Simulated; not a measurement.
Input (RI-MP2/cc-pVQZ): A basis named .json is the Basis Set Exchange file of that set.

Input:
```yaml
crystal:
  periodic: [false, false, false]
  atoms:
    - {symbol: O, position_ang: [0.84597041, -0.68243539, -0.03783429]}
    - {symbol: N, position_ang: [0.21645173, 0.40634314, -0.02885563]}
    - {symbol: O, position_ang: [-1.03536567, 0.32688515, 0.06308297]}
basis:
  gaussian:
    orbitals: cc-pVQZ
    fitting: {mean_field: def2-universal-jkfit, correlation: cc-pVQZ-RIFIT.json}
total_charge: -1
magnetization: {spin_polarized: false}
correlation: {method: mp2, electrons: outside_noble_gas}
```

Output:

```
WARN dft: RAYON_NUM_THREADS=1 ignored (pool sized by the plan → 1); use --threads N
Functional definition: HF
integrals: 0.07 GiB planned
231 factors; integrals over basis functions are off by at most 1.2e0 eV
396 factors; integrals over basis functions are off by at most 6.1e-1 eV
mean field: 0.26 GiB planned
mean field evaluation 1: about -5552.5506 eV, gradient 4.2e1 eV
mean field evaluation 2: about -5554.4200 eV, gradient 2.9e1 eV
mean field evaluation 4: about -5555.7701 eV, gradient 1.5e0 eV
mean field evaluation 8: about -5555.7810 eV, gradient 1.3e-6 eV
mean field -5555.78098596 eV, -204.1711853906 hartree, gradient 1.2e-6 eV, S^2 0.000000; 0 other end points of the search recorded, 0 dependent functions left out
3 core orbitals not correlated
reference -5555.78098596 eV, -204.1711853906 hartree; 9, 9 occupied and 153, 153 virtual orbitals, 396 factors
second order -20.15283829 eV of doubles, -0.00000000 eV of singles
Total energy: -5575.93382425 eV, -204.9117885376 hartree
```
